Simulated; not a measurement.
The numbers below are computed, except where a source is named.
Q: Species: Fr LXIV. Configuration: [Ar] 3d6 (the NIST ground configuration). Level of theory: Dirac Kohn-Sham, exchange-only PBE, spin-unpolarised, spherical densities, finite nucleus; open shells fill j = l - 1/2 first; Fermi nuclear charge, rms radius 5.6951 fm (a radial shooting solver on a logarithmic mesh with Libxc functionals).

Spin-orbit splittings of the eigenvalues, e(l+1/2) - e(l-1/2), with zeta = 2 splitting/(2l+1) and mean radii in bohr:

shell  occ.  splitting (eV)  zeta (eV)  <r> j=l-1/2  <r> j=l+1/2
2p        6               ?          ?      0.04988      0.05930
3p        6           728.9      486.0       0.1445       0.1597
3d        6           157.9      63.16       0.1370       0.1416
4p        0           269.1      179.4       0.2909       0.3115

Estimate the 2p splitting.

A: 2936 eV (zeta = 1957 eV).

Run time: the calculation behind this took 0.08 s on one thread (processor not recorded).
